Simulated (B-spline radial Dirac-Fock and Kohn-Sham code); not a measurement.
## The N4-O23O23 Auger spectrum of Pa⁵⁺

System: Pa⁵⁺, configuration [Xe] 4f14 5d10 6s2 6p6.

Input file task.json (cfg lists n, l and occupation; rrms is the nuclear radius in fm):

```json
{"items": [{
  "Z": 91,
  "q": 5,
  "cfg": [[1, 0, 2], [2, 0, 2], [2, 1, 6], [3, 0, 2], [3, 1, 6], [3, 2, 10], [4, 0, 2], [4, 1, 6], [4, 2, 10], [4, 3, 14], [5, 0, 2], [5, 1, 6], [5, 2, 10], [6, 0, 2], [6, 1, 6]],
  "A": 231,
  "rrms": 5.6995,
  "do": ["binding", "quiet", "double"]
}]}
```

Command: `python xray_run.py task.json out`

Calculated with a radial finite-basis atomic code, using Dirac-Fock ΔSCF + Breit + QED. The two-hole levels come from diagonalising the Coulomb interaction among the jj configurations; intensities are independent-particle Coulomb rates. Kinetic energies are from the vacuum level. No correlation.

| kinetic energy (eV) | J | leading jj holes (weight) | leading LS term (weight) | intensity (%) |
| --- | --- | --- | --- | --- |
| 166.4 | 0 | O2O2 (1.00) | ³P0 (0.62) | 12.2 |
| 218.7 | 2 | O2O3 (1.00) | ¹D2 (0.70) | 66.0 |
| 221.4 | 1 | O2O3 (1.00) | ³P1 (1.00) | 1.0 |
| 266.2 | 0 | O3O3 (1.00) | ¹S0 (0.62) | 0.6 |
| 271.5 | 2 | O3O3 (1.00) | ³P2 (0.70) | 20.2 |

The strongest line, by its leading LS label ¹D2, lies at 218.7 eV. The mean weight of the leading component is 1.00 in jj and 0.73 in LS coupling, so jj labels describe these levels better.
